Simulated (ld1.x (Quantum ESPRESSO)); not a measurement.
**PBE RRKJ dataset for Lu (Z = 71), scalar-relativistic all-electron reference.**

ld1.x (Quantum ESPRESSO) 7.5 was run on this input:

```
&input
   title='Lu', zed=71., rel=1, dft='PBE', iswitch=3,
   config='[Xe] 4f14 5d1 6s0 6p0',
   nld=4, rlderiv=2.15, eminld=-8.0, emaxld=5.0, deld=0.04
 /
 &inputp
   pseudotype=2, tm=.false., lloc=0,
   nlcc=.true., rcore=0.40,
   file_pseudopw='Lu.UPF', file_wfcaegen='ae.wfc', file_wfcncgen='nc.wfc', file_beta='beta', file_chi='chi'
 /
4
5P  2  1   6.00   0.00  1.95  1.95  0.0
5D  3  2   1.00   0.00  0.70  0.70  0.0
4F  4  3  14.00   0.00  0.65  0.65  0.0
5S  1  0   2.00   0.00  1.90  1.90  0.0
 &test
   configts(1)='4f14 5s2 5p6 5d1 6s0 6p0'
 /
```

Command:

```bash
ld1.x < Lu.in > Lu.out
```

Output (shortened: banner, matrices, multipoles, cross overlaps and the repeated all-electron block are left out):

```
[... start of the log left out ...]
     s(4P/4P) =  1.000000  <r> =   0.5078  <r2> =    0.2935  r(max) =   0.4664
     s(3D/3D) =  1.000000  <r> =   0.1925  <r2> =    0.0434  r(max) =   0.1572
     s(5S/5S) =  1.000000  <r> =   1.1706  <r2> =    1.5432  r(max) =   1.0380
     s(5P/5P) =  1.000000  <r> =   1.3880  <r2> =    2.1909  r(max) =   1.1910
     s(4D/4D) =  1.000000  <r> =   0.5475  <r2> =    0.3481  r(max) =   0.4782
     s(4F/4F) =  1.000000  <r> =   0.7219  <r2> =    0.6908  r(max) =   0.4664
     s(5D/5D) =  1.000000  <r> =   2.2679  <r2> =    6.0850  r(max) =   1.7329
     s(6S/6S) =  1.000000  <r> =   3.1254  <r2> =   10.9366  r(max) =   2.7866
     s(6P/6P) =  1.000000  <r> =   3.9082  <r2> =   17.0989  r(max) =   3.4897

     ------------------------ End of All-electron run ------------------------

     --------------------- Generating NC pseudopotential ---------------------

      Generating local pot.: lloc=0, matching radius rcloc =   1.9000

      Computing core charge for nlcc:

       r > 0.40 : true rho core
       r < 0.40 : rho core = a sin(br)/r    a= 113.22  b=   4.39

      Integrated core pseudo-charge :  21.84

      Wfc   5P  rcut= 1.939  Estimated cut-off energy=       48.45 Ry
      This function has    0 nodes for 0 < r <    1.939

      Wfc   5D  rcut= 0.696  Estimated cut-off energy=      650.03 Ry
     l=   2 Node at 0.67862955
      This function has    1 nodes for 0 < r <    0.696

 %%%%%%%%%%%%%%%%%%%%%%%%%%%%%%%%%%%%%%%%%%%%%%%%%%%%%%%%%%%%%%%%%%%%%%%%%%%%%%
     Error in routine compute_phi (1):
     phi has nodes before r_c
 %%%%%%%%%%%%%%%%%%%%%%%%%%%%%%%%%%%%%%%%%%%%%%%%%%%%%%%%%%%%%%%%%%%%%%%%%%%%%%

     stopping ...
```

The run stopped because the RRKJ expansion in Bessel functions gave a pseudo-wave with a node inside its radius.

The run took about 0.22 s on one core of a shared server CPU.
